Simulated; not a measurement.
Kinetic energies: the exact non-interacting value of the Kohn-Sham orbitals and orbital-free approximations, as 100 (|E| - |E exact|)/|E exact|, negative where the magnitude is too small. Species: Am [Rn] 5f7 7s2; Cd [Kr] 4d10 5s2; Hg52+ [Ar] 3d10; He [He]; Zn [Ar] 3d10 4s2. Calculated with a radial shooting solver on a logarithmic mesh with Libxc functionals: non-relativistic Kohn-Sham, r2SCAN, spin-polarised, spherical densities, point nucleus; meta-GGA in the generalised Kohn-Sham scheme. Every spin shell is full or empty, so the densities are truly spherical. Functionals are evaluated on that one density, not self-consistently.

functional,Am,Cd,Hg52+,He,Zn
exact (hartree),27695.5,5465.32,16369.3,2.87260,1778.17
Thomas-Fermi,-4.35,-5.34,-4.83,-10.95,-6.33
von Weizsacker,-66.58,-57.87,-59.54,0.00,-50.62
TF + vW/9,-0.63,-0.66,-0.33,+0.16,-0.85
TF + vW/5,+2.34,+3.09,+3.26,+9.05,+3.54
Perdew 92,-0.63,-0.65,-0.32,+0.19,-0.83
Thakkar,-0.80,-0.54,-0.33,+0.14,-0.53
LKT,+14.94,+19.52,+19.15,+59.20,+23.38
PG1,+11.63,+15.35,+15.22,+51.55,+18.52
DePristo-Kress,-0.18,-0.07,+0.20,-0.02,-0.17
Ernzerhof,-0.44,-0.37,+0.02,+3.46,-0.46

Run times: 5 timed runs behind this took 0.07 to 0.84 s of wall time each (median 0.17 s), on one thread (processor not recorded).
